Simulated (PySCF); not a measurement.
Isomers of C4H5ClO2, one GFN2-xTB conformer each. Single-point energies are computed at PBE0/pcSseg-1 (PySCF, gas phase, no added dispersion term), electronic only.

Question: Rank them by PBE0/pcSseg-1 energy, lowest first (kJ/mol).
A. `[CH2:1]=[C:2]([O:3][CH3:4])[C:5](=[O:6])[Cl:7]` with C1–C2–O3–C4 0°, C1–C2–C5–O6 0°
B. `[O:1]=[C:2]([OH:3])/[CH:4]=[CH:5]/[CH2:6][Cl:7]` with O1–C2–O3–H 0°, O1–C2–C4–C5 -1°, C4–C5–C6–Cl7 115°
C. `[CH3:1][O:2][C@H:3]1[O:4][CH:5]=[C:6]1[Cl:7]` with C1–O2–C3–O4 74°

Answer: B (0.0), A (94.1), C (241.8).

As drawn, the lowest has a C=O bond, an O–H bond and a C(=O)–O unit, which the highest lacks; the highest has a four-membered ring, which the lowest lacks. GFN2-xTB itself gives, in the same order: 0.0, 41.9, 116.4. Both levels put the same isomer lowest; measured from each level's own lowest isomer, the values differ by up to 125.4 kJ/mol (CO[C@H]1OC=C1Cl: 116.4 against 241.8).

Which frontier levels, dipoles and rotational constants go with these structures?

| SMILES | HOMO (eV, PBE0/pcSseg-1) | LUMO (eV) | dipole (D) | A, B, C (MHz) |
| --- | --- | --- | --- | --- |
| O=C(O)/C=C/CCl | -8.32 | -1.83 | 2.48 | 6661, 790.3, 760.9 |
| C=C(OC)C(=O)Cl | -7.58 | -2.01 | 4.32 | 3397, 1744, 1161 |
| CO[C@H]1OC=C1Cl | -6.52 | -0.06 | 1.61 | 4174, 1451, 1119 |

Time and hardware: 3 timed runs behind this (PBE0/pcSseg-1 NMR shielding; inputs of 12 atoms) needed 15 to 28 s of wall time each, on one thread of Arm Neoverse V1 (where recorded). Some hosts were shared, so the times are rough.
